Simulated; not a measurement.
One change: `CO[SiH](N)F` becomes `N[SiH](F)CO`.

PBE0-D4/def2-TZVP geometries, multiplicity 1. Each molecule was computed in one conformer, which needn't be the lowest.

| property | `CO[SiH](N)F` |
| --- | --- |
| ideal-gas entropy at 298 K and 1 bar (rigid rotor, harmonic PBE0-D4/def2-TZVP) / J/(mol·K) | 356 |
| HOMO energy (B3LYP/def2-TZVPP) / eV | -7.65 |
| HOMO energy (PBE/def2-TZVPP) / eV | -6.40 |
| LUMO energy (B3LYP/def2-TZVPP) / eV | 0.64 |
| LUMO energy (ωB97M-V/def2-TZVPP) / eV | 2.39 |
| zero-point energy (PBE0-D4/def2-TZVP) / kJ/mol | 211.8 |

(1) What does the change do to each property? (Best estimate.)

Answers

(1) The calculation gave: 
```json
{"property": "ideal-gas entropy at 298 K and 1 bar (rigid rotor, harmonic PBE0-D4/def2-TZVP) / J/(mol·K)", "`N[SiH](F)CO`": "347", "shift": "-9"}
{"property": "HOMO energy (B3LYP/def2-TZVPP) / eV", "`N[SiH](F)CO`": "-7.58", "shift": "0.07"}
{"property": "HOMO energy (PBE/def2-TZVPP) / eV", "`N[SiH](F)CO`": "-6.35", "shift": "0.05"}
{"property": "LUMO energy (B3LYP/def2-TZVPP) / eV", "`N[SiH](F)CO`": "0.13", "shift": "-0.51"}
{"property": "LUMO energy (ωB97M-V/def2-TZVPP) / eV", "`N[SiH](F)CO`": "2.00", "shift": "-0.39"}
{"property": "zero-point energy (PBE0-D4/def2-TZVP) / kJ/mol", "`N[SiH](F)CO`": "210.9", "shift": "-0.9"}
```

With PBE0 the HOMO rises by 0.08 eV and the LUMO falls by 0.52 eV, so the gap narrows by about 0.60 eV. PBE moves the HOMO by 0.05 eV and ωB97M-V by 0.06 eV.

B3LYP here is the variant with VWN-RPA as its local correlation; programs differ in this.

Positive LUMOs are unbound, so they and the gaps depend on the basis.

Wall times of runs on species here (11 atoms): PBE0-D4/def2-TZVPP single point (2 runs), 1.3 to 1.5 s each; B97M-V/def2-TZVPP single point (2 runs), 3.4 to 4.2 s each; wB97M-V/def2-TZVPP single point (2 runs), 4.3 to 6 s each; PBE0-D4/def2-TZVP relaxation (2 runs), 17 to 30 s each; PBE0-D4/def2-TZVP vibrational analysis (2 runs), 67 to 87 s each. They ran on 4 threads of AMD EPYC 9R45 (where recorded). Some hosts were shared, and the program was a development build.
